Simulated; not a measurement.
```yaml
crystal:
  periodic: [false, false, false]
  atoms:
    - {symbol: Al, position_ang: [-2.369224, 0.855241, 2.645996]}
    - {symbol: Al, position_ang: [-2.693654, 3.996279, -1.151380]}
    - {symbol: Al, position_ang: [0.854917, -2.373433, 2.642708]}
    - {symbol: Al, position_ang: [3.995228, -2.694613, -1.156313]}
    - {symbol: Al, position_ang: [1.132912, 1.132371, -0.242506]}
    - {symbol: Sb, position_ang: [-0.440315, -0.441206, 1.229328]}
    - {symbol: Sb, position_ang: [-0.567009, 2.437212, -1.893318]}
    - {symbol: Sb, position_ang: [-3.668304, 2.195102, 0.642455]}
    - {symbol: Sb, position_ang: [2.437933, -0.565790, -1.894518]}
    - {symbol: Sb, position_ang: [2.195131, -3.670257, 0.638011]}
    - {symbol: H, position_ang: [-3.398218, -0.221508, 3.236071]}
    - {symbol: H, position_ang: [-1.635876, 1.988220, 3.509953]}
    - {symbol: H, position_ang: [-3.664709, 4.145670, -2.413796]}
    - {symbol: H, position_ang: [-2.052970, 5.209311, -0.326124]}
    - {symbol: H, position_ang: [-0.222866, -3.402892, 3.230175]}
    - {symbol: H, position_ang: [1.987352, -1.642010, 3.508841]}
    - {symbol: H, position_ang: [4.141208, -3.664221, -2.420380]}
    - {symbol: H, position_ang: [5.210617, -2.057049, -0.331914]}
    - {symbol: H, position_ang: [2.120811, 2.121278, 0.528404]}
    - {symbol: H, position_ang: [-1.287479, -1.285933, -0.006510]}
    - {symbol: H, position_ang: [-1.184730, 1.170703, -2.871243]}
    - {symbol: H, position_ang: [0.353200, 3.186178, -3.135768]}
    - {symbol: H, position_ang: [-4.499558, 1.024178, -0.296539]}
    - {symbol: H, position_ang: [-5.079755, 2.924790, 1.294382]}
    - {symbol: H, position_ang: [1.172157, -1.179396, -2.875898]}
    - {symbol: H, position_ang: [3.189773, 0.357000, -3.133174]}
    - {symbol: H, position_ang: [1.024165, -4.503336, -0.299374]}
    - {symbol: H, position_ang: [2.926562, -5.080688, 1.290231]}
basis:
  gaussian: {orbitals: def2-TZVP, initial_orbitals: start.molden}
hamiltonian: {xc: pbe0, dispersion: d4}
scf: {omitted_lower_state_checks: [starts]}
output: {orbitals: {seedname: orbitals}}
```

The file start.molden holds the orbitals of an earlier run on this structure, at another level or in another basis.

```sh
$ dft run in.yaml --threads 4 --pin off --events-out ev --progress --plain --max-ram 6963MiB
```

Question: Does this run fit into the memory that it is given?

Answer: No. It has 543 basis functions, and the program plans for 8 GiB where 7 GiB are given.

Time and hardware: the PBE0-D4/def2-TZVP single point behind this (28 atoms in its input) lasted 19 s of wall time on 4 threads of Arm Neoverse V1. The host was shared, and the program was a development build.
